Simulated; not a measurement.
# A barrier at the coupled-cluster level

Start structure (C2H5Ge, doublet), relaxed at PBE0-D4/def2-TZVP:

```json
{"atom": "C1", "x (Å)": "-1.3154", "y (Å)": "-0.1065", "z (Å)": "-1.4744"}
{"atom": "C2", "x (Å)": "-0.4914", "y (Å)": "-0.9280", "z (Å)": "-1.7569"}
{"atom": "Ge3", "x (Å)": "0.5792", "y (Å)": "0.6299", "z (Å)": "1.5253"}
{"atom": "H4", "x (Å)": "-2.0511", "y (Å)": "0.6230", "z (Å)": "-1.2285"}
{"atom": "H5", "x (Å)": "0.2437", "y (Å)": "-1.6579", "z (Å)": "-2.0033"}
{"atom": "H6", "x (Å)": "0.9485", "y (Å)": "1.2510", "z (Å)": "2.8883"}
{"atom": "H7", "x (Å)": "1.5554", "y (Å)": "1.0931", "z (Å)": "0.4305"}
{"atom": "H8", "x (Å)": "0.5310", "y (Å)": "-0.9046", "z (Å)": "1.6189"}
```

The step: C₂H₂ (C#C) + GeH₃ → C₂H₅Ge ([CH][CH][GeH3]); bonds formed: C1–Ge3. Basis: def2-TZVPP and def2-QZVPP; cores frozen in the correlated methods; orbitals are unrestricted. Filled d shells of the heavier atoms are correlated. The def2 sets are not built for correlating such inner shells, so the correlated values are less sure here. Extrapolation: Hartree–Fock as exp(−7.88 √X), correlation as X^−2.97. Energies below are by CCSD(T) at an estimated basis limit (MP2 extrapolated from triple and quadruple zeta, plus CCSD(T) − MP2 in triple zeta).

(1) What are the electronic barrier and the energy of the step, from the start structure to the end structure? (Judge from chemistry; the value comes from the calculation.)

The T1 diagnostic stays at or below 0.030. ⟨S²⟩ of the unrestricted Hartree–Fock references: 0.75 to 0.93 (a pure state has 0.75). The unrestricted reference is spin-contaminated, which hurts MP2 most.

Results:

(1) Computed: Barrier 22.9 kJ/mol; step energy -68.8 kJ/mol (downhill); reverse barrier, their difference, 91.7 kJ/mol. Barrier and step energy count from the start structure, the reverse barrier from the end structure.

The saddle point: One imaginary mode of 269i cm⁻¹.
| pair | start (Å) | saddle (Å) | end (Å) |
| --- | --- | --- | --- |
| C1–Ge3 | 3.62 | 2.69 | 1.96 |

Zero-point energy (harmonic, PBE0-D4): ZPE is 125.8 kJ/mol at the start and 125.9 kJ/mol at the saddle, so the barrier goes from 22.9 to 23.0 kJ/mol.

Radical steps of this kind take place in plasma deposition and etching.

Labels in which every atom is bracketed show which atoms are joined, not bond orders.

For scale, one of the runs: CCSD(T)/def2-TZVPP, 180 basis functions, launched by `dft run in.yaml --threads 4 --pin off --events-out ev --progress --plain --max-ram 9574MiB`. Time: 2.1 min of wall clock on 4 CPU threads of an Arm Neoverse V2; the host was shared. Peak host memory: 4.5 GiB.
